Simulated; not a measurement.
A set of 12 reactions (carbene extrusion), with CCSD(T)/CBS values in kJ/mol:

```json
{"reaction": "`C/C(=C/F)CF` → `C/C(F)=C\\F` + `[CH2]` (triplet)", "ΔE": "443.7"}
{"reaction": "`CC(=O)c1ccccc1` → `O=Cc1ccccc1` + `[CH2]` (triplet)", "ΔE": "460.2"}
{"reaction": "`F[SiH2]C[SiH3]` → `[CH2]` (triplet) + `F[SiH2][SiH3]`", "ΔE": "496.6"}
{"reaction": "`C[CH](C)[Al]([Cl])[Cl]` → `C[CH2][Al]([Cl])[Cl]` + `[CH2]` (triplet)", "ΔE": "426.0"}
{"reaction": "`[CH3][Ga]([OH])[GeH3]` → `[CH2]` (triplet) + `[OH][GaH][GeH3]`", "ΔE": "476.4"}
{"reaction": "`C/C(=C/F)CF` → `C/C=C\\F` + `[CH]F`", "ΔE": "375.5"}
{"reaction": "`FCC#[C][GaH2]` → `C#[C][GaH2]` + `[CH]F`", "ΔE": "375.6"}
{"reaction": "`C[SiH](N)C=N` → `[CH2]` (triplet) + `N=C[SiH2]N`", "ΔE": "486.7"}
{"reaction": "`C[O][Ga]([NH2])[OH]` → `[CH2]` (triplet) + `[NH2][Ga]([OH])[OH]`", "ΔE": "371.8"}
{"reaction": "`N=C(F)CN` → `[CH2]` (triplet) + `N=C(N)F`", "ΔE": "397.0"}
{"reaction": "`OC/C=C/[SiH3]` → `[CH2]` (triplet) + `O/C=C/[SiH3]`", "ΔE": "407.6"}
{"reaction": "`CC(F)CCF` → `CCCF` + `[CH]F`", "ΔE": "393.3"}
```

Calculated with an electronic-structure code (gas phase, PBE0-D4/def2-TZVP geometries, no zero-point term in ΔE). CCSD(T)/CBS adds triple-zeta CCSD(T) − MP2 to the extrapolated MP2 energy (def2 sets, frozen cores). This one scheme is used for every species. Double bonds are as drawn, so ΔE can hold a change between cis and trans. DFT in def2-TZVPP. B3LYP here is the variant with VWN-RPA as its local correlation; programs differ in this. Triplets are unrestricted, without spin–orbit coupling. For Ga, Ge outer-core shells are correlated without core-valence functions, which leaves a few kJ/mol of doubt a bond. Scalar relativity is left out up to krypton. One conformer a species, not always the lowest.

(1) Give the mean, mean absolute and largest difference (level minus CCSD(T)/CBS, kJ/mol) for: PBE-D4, r2SCAN-D4, PBE0-D4, ωB97X-V, PBE, r2SCAN, PBE0, B3LYP, HF/def2-TZVPP, SCS-MP2/def2-TZVPP, CCSD/def2-TZVPP, HF/def2-QZVPP, SCS-MP2/def2-QZVPP, CCSD/CBS(def2). (Estimate.)

The largest T1 diagnostic in the set is 0.018, for `[CH]F` (customary mark 0.02).

CCSD(T)/CBS is a level of theory with its own doubt, and the functionals carry their triple-zeta basis error, so these figures describe this set and don't rank the functionals.

Results:

(1) Computed: 
| level | mean | mean absolute | largest |
| --- | --- | --- | --- |
| PBE-D4 | 5.8 | 7.9 | 25.8 |
| r2SCAN-D4 | -13.4 | 25.1 | -32.9 |
| PBE0-D4 | 2.0 | 10.9 | 32.3 |
| ωB97X-V | 8.1 | 8.1 | 16.2 |
| PBE | -1.0 | 7.3 | 20.9 |
| r2SCAN | -15.3 | 26.1 | -34.6 |
| PBE0 | -3.8 | 14.0 | 28.0 |
| B3LYP | -17.8 | 17.8 | -25.0 |
| HF/def2-TZVPP | -123.0 | 123.0 | -157.1 |
| SCS-MP2/def2-TZVPP | 2.7 | 3.0 | 6.5 |
| CCSD/def2-TZVPP | -18.9 | 18.9 | -25.0 |
| HF/def2-QZVPP | -123.2 | 123.2 | -158.0 |
| SCS-MP2/def2-QZVPP | 9.1 | 9.1 | 15.0 |
| CCSD/CBS(def2) | -9.2 | 9.2 | -12.2 |

Wall-clock times of runs on species here (3 to 17 atoms): PBE-D4/def2-TZVPP single point (25 runs), 0.5 to 12 s each on 2 to 4 threads, plus one NVIDIA H100 GPU for 2 of the runs; r2SCAN-D4/def2-TZVPP single point (25 runs), 0.91 to 12 s each on 2 to 4 threads, plus one NVIDIA H100 GPU for 2 of the runs; wB97X-V/def2-TZVPP single point (25 runs), 0.96 to 15 s each on 2 to 4 threads, plus one NVIDIA H100 GPU for 2 of the runs; MP2/def2-QZVPP single point (23 runs), 4.2 to 48 s each on 2 to 4 threads, plus one NVIDIA H100 GPU for 2 of the runs; PBE0-D4/def2-TZVP relaxation (25 runs), 2.4 to 73 s each on 2 to 4 threads, plus one NVIDIA H100 GPU for 2 of the runs; PBE0-D4/def2-TZVP vibrational analysis (22 runs), 1.9 s to 6 min each on 2 to 4 threads. They ran on various AMD EPYC, Arm Neoverse and Intel Xeon processors (where recorded). Some hosts and some GPUs were shared, so the times are rough. The program was a development build.
